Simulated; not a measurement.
Reactions of `C=[CH][GaH][F]`.

Gas-phase electronic energies from the program, PBE0-D4/def2-TZVP geometries. CCSD(T)/CBS is the MP2 limit (def2-TZVPP, def2-QZVPP) plus CCSD(T) − MP2 in def2-TZVPP, frozen cores. This one scheme is used for every species. For Ga, Ge, Se outer-core shells are correlated without core-valence functions, which leaves a few kJ/mol of doubt a bond. Scalar relativity is left out up to krypton. One conformer a species, not always the lowest.

**Question.** Order these by ΔE at CCSD(T)/CBS, lowest first. (An estimate is asked.)
A. `C=[CH][GaH][F]` + `C[CH](C)[GeH3]` → `C=[CH][GaH][GeH3]` + `CC(C)F`
B. `C=[CH][GaH][F]` + `CC(C)O[SiH2]Cl` → `CC(C)[O][GaH][F]` + `C=C[SiH2]Cl`
C. `C=[CH][GaH][F]` + `C[SeH]` → `C[Se][GaH][F]` + `C=C`
D. `C=[CH][GaH][F]` + `B[Se]C` → `C[Se][GaH][F]` + `BC=C`

**Answer.** C (-106.5 kJ/mol), D (-28.4 kJ/mol), B (+38.4 kJ/mol), A (+102.2 kJ/mol).

Largest T1 diagnostic: 0.014, for `CC(C)[O][GaH][F]`.

Wall times of runs on species here: PBE0-D4/def2-TZVP vibrational analysis (10 runs), 12 s to 12 min each. They ran on 2 to 4 threads of AMD EPYC 7R13 or Intel Xeon 6975P-C (where recorded). Some shared hosts; development build.
